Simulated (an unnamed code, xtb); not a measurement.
One start relaxed at several levels (xtb for GFN2-xTB, else the unnamed code in def2-TZVP; the unnamed code runs restricted): GeCl3(OH), start shape: tetrahedral.

```xyz
6

Ge    -0.1905     0.2509     0.1813
Cl     0.5347     1.7882     1.7994
Cl    -0.5490     1.3662    -1.8522
Cl    -2.1934    -0.7453     0.8908
O      1.1804    -1.1369    -0.0652
H      1.2176    -1.5231    -0.9543
```
Charge 0, spin multiplicity 1.

Bonds are judged by distance (1.2 times the sum of covalent radii, 1.32 for bridging hydrogen, 1.5 where pieces are held stiffly; atoms across a flat four-ring of two O, N, S or halogen bridges, and doubly bridged s-block atoms, are not joined).

| level | first stationary point | lowering from it (kcal/mol) | final structure | point group | Cl–Ge bonds (Å) | Ge–O bonds (Å) | O–H bonds (Å) | lowest mode (cm⁻¹) | rough cost (core-s, shared machine) |
|---|---|---|---|---|---|---|---|---|---|
| GFN2-xTB | minimum | 0.0 | same bonds, tetrahedral | Cs | 2.089 to 2.122 | 1.745 | 0.956 | 108 | - |
| PBE | minimum | 0.0 | same bonds, tetrahedral | Cs | 2.131 to 2.150 | 1.773 | 0.975 | 86 | 200 |
| PBE0 | minimum | 0.0 | same bonds, tetrahedral | Cs | … | … | … | 89 | 400 |

Task: Estimate the withheld PBE0 entries.

Result: 
- PBE0, Cl–Ge bonds (Å): 2.109 to 2.125
- PBE0, Ge–O bonds (Å): 1.747
- PBE0, O–H bonds (Å): 0.962
